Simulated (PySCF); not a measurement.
PySCF was given this input:
```python
from pyscf import gto, scf

mol = gto.Mole()
mol.atom = '''
    Sb    0.697952    0.220991    0.173244
    C    -0.977078   -0.603237    1.351414
    C    -1.098396   -2.105552    1.203281
    H    -1.889142   -0.111721    1.017637
    H    -0.810807   -0.337584    2.393541
    H    -0.199554   -2.603068    1.563473
    H    -1.247098   -2.383392    0.161315
    H    -1.946759   -2.481089    1.775917
    C    -0.456196    0.149423   -1.707177
    C    -1.425818    1.306315   -1.829834
    H    -0.988853   -0.799533   -1.732004
    H     0.253810    0.161224   -2.531797
    H    -0.894683    2.256602   -1.835081
    H    -2.129724    1.314196   -0.999500
    H    -1.997810    1.232128   -2.755026
'''
mol.basis = 'sto-3g'
mol.charge = 0
mol.spin = 1
mol.verbose = 3
mol.build()

mf = scf.UHF(mol)
mf.kernel()
```

Question: What number of basis functions does HF/STO-3G in PySCF give?

Answer: 57

Question: What is the computed nuclear repulsion energy (HF/STO-3G)?

Answer: 449.2402 Eh

Question: What Mulliken (on the basis functions themselves) charges in atom order does HF/STO-3G give?

Answer: Sb1 0.35, C2 -0.25, C3 -0.18, H4 0.04, H5 0.05, H6 0.05, H7 0.05, H8 0.06, C9 -0.25, C10 -0.18, H11 0.04, H12 0.05, H13 0.05, H14 0.05, H15 0.06

These values belong to the state on which the SCF converged, which isn't shown to be the lowest.
